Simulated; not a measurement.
Species: Rf IV. Configuration: [Rn] 5f14 7s1 (the NIST ground configuration). Method: scalar-relativistic Kohn-Sham, PBEsol, spin-unpolarised, spherical densities, finite nucleus; Fermi nuclear charge, rms radius 5.95 fm (estimated from 0.836 A^(1/3) + 0.57 fm); computed with a radial shooting solver on a logarithmic mesh with Libxc functionals.

Unscreened Slater integrals over Kohn-Sham orbitals (hartree). Empty in this configuration: 6d.

| integral | value |
|---|---|
| F0(7s,7s) | 0.33385 |
| F0(7s,5f) | 0.42093 |
| G3(7s,5f) | 0.023829 |
| F0(7s,6p) | 0.40027 |
| G1(7s,6p) | 0.049546 |
| F0(7s,6s) | 0.41254 |
| G0(7s,6s) | 0.019136 |
| F0(7s,6d) | 0.36694 |
| G2(7s,6d) | 0.13975 |
| F0(5f,5f) | 0.97330 |
| F2(5f,5f) | 0.48579 |
| F4(5f,5f) | 0.31890 |
| F6(5f,5f) | 0.23491 |
| F0(5f,6p) | 0.72580 |
| F2(5f,6p) | 0.30500 |
| G2(5f,6p) | 0.17856 |
| G4(5f,6p) | 0.13498 |
| F0(5f,6s) | 0.85427 |
| G3(5f,6s) | 0.25009 |
| F0(5f,6d) | 0.53040 |
| F2(5f,6d) | 0.16065 |
| F4(5f,6d) | 0.081613 |
| G1(5f,6d) | 0.073211 |
| G3(5f,6d) | 0.058854 |
| G5(5f,6d) | 0.045468 |
| F0(6p,6p) | 0.62831 |
| F2(6p,6p) | 0.34460 |
| F0(6p,6s) | 0.69147 |
| G1(6p,6s) | 0.41597 |
| F0(6p,6d) | 0.49479 |
| F2(6p,6d) | 0.23779 |
| G1(6p,6d) | 0.26116 |
| G3(6p,6d) | 0.16407 |
| F0(6s,6s) | 0.78992 |
| F0(6s,6d) | 0.51860 |
| G2(6s,6d) | 0.12004 |
| F0(6d,6d) | 0.42719 |
| F2(6d,6d) | 0.22930 |
| F4(6d,6d) | 0.15329 |

Cost: the run behind this took 0.21 s of wall time on one thread (processor not recorded).
